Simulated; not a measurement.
FGa (SMILES [F][Ga]), singlet, geometry from GFN2-xTB (such geometries of metal compounds can be far from the true shape).

Here is a job for the program.
Input:
```yaml
crystal:
  periodic: [false, false, false]
  atoms:
    - {symbol: Ga, position_ang: [-0.00000000, -0.00000000, -0.40479707]}
    - {symbol: F, position_ang: [0.00000000, 0.00000000, 1.39430103]}
basis:
  gaussian:
    orbitals: pcseg-1.json
hamiltonian:
  xc: {name: SVWN5}
```
The basis file holds pcseg-1 in the JSON format of the Basis Set Exchange.

Q: Give the total energy at the level SVWN5/pcseg-1.

A: -2020.8907 Eh

Q: What number of basis functions does SVWN5/pcseg-1 give?

A: 41
